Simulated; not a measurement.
C$_{2}$H$_{8}$BFSi (`CC([SiH3])BF`) at its PBE0-D4/def2-TZVP geometry, where that method's forces vanish. Charge 0, multiplicity 1.

```xyz
13

C    -0.9250    1.1532   -0.3456
C    -0.4140   -0.1571    0.2649
Si    0.7868   -0.9854   -0.9448
B     0.3311   -0.0006    1.6097
F     0.3816   -1.0143    2.4681
H    -0.1188    1.8860   -0.4337
H    -1.3448    1.0047   -1.3439
H    -1.7050    1.6027    0.2736
H    -1.2195   -0.8955    0.3744
H     0.0899   -1.1719   -2.2455
H     1.9735   -0.1162   -1.1682
H     1.2436   -2.3039   -0.4347
H     0.9206    0.9983    1.9255
```

Task: What forces (eV/Å) does ωB97M-V/def2-TZVPP give on these atoms? (Estimate.)

Result: The calculation gave: 
```
C1  -0.083  0.175 -0.066
C2   0.050 -0.222  0.001
Si3  0.054 -0.053 -0.100
B4   0.041  0.282 -0.073
F5   0.013 -0.151  0.115
H6  -0.047 -0.049  0.006
H7   0.031  0.011  0.069
H8   0.060 -0.026 -0.055
H9   0.050  0.058  0.006
H10  0.078  0.024  0.148
H11 -0.129 -0.087  0.031
H12 -0.052  0.152 -0.049
H13 -0.065 -0.113 -0.034
```

Wall-clock times of runs on this molecule (13 atoms): PBE0-D4/def2-TZVPP single point, 3.2 s; B97M-V/def2-TZVPP single point, 6 s; PBE0-D4/def2-TZVP relaxation, 30 s; PBE0-D4/def2-TZVP vibrational analysis, 2.5 min. They ran on 4 threads of Intel Xeon 6975P-C. The hosts were shared, and the program was a development build.
